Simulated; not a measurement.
Values are calculated unless marked as measured or tabulated.
All-electron atom: Lr84+ in [Ar] 3d1. Code: a radial shooting solver on a logarithmic mesh with Libxc functionals. Model: Dirac Kohn-Sham, PBE, spin-unpolarised, spherical densities, finite nucleus; open shells fill j = l - 1/2 first; Fermi nuclear charge, rms radius 5.95 fm (estimated from 0.836 A^(1/3) + 0.57 fm). Some entries of the table are withheld. Estimate them.

orbital  occ.  eigenvalue (Ry)  <r> (bohr)
1s1/2       2              (1)     0.01143
2s1/2       2        -2762.139         (2)
2p1/2       2        -2701.458         (3)
2p3/2       4        -2192.782         (4)
3s1/2       2        -1074.654      0.1176
3p1/2       2        -1050.832      0.1089
3p3/2       4        -914.9268      0.1269
3d3/2       1              (5)      0.1075
3d5/2       0              (6)      0.1127

Answer. 
(1) 1s1/2 eigenvalue (Ry): -11840.76
(2) 2s1/2 <r> (bohr): 0.04674
(3) 2p1/2 <r> (bohr): 0.03709
(4) 2p3/2 <r> (bohr): 0.04868
(5) 3d3/2 eigenvalue (Ry): -884.2535
(6) 3d5/2 eigenvalue (Ry): -857.1284

The run behind this took 0.07 s of wall time on one thread (processor not recorded).
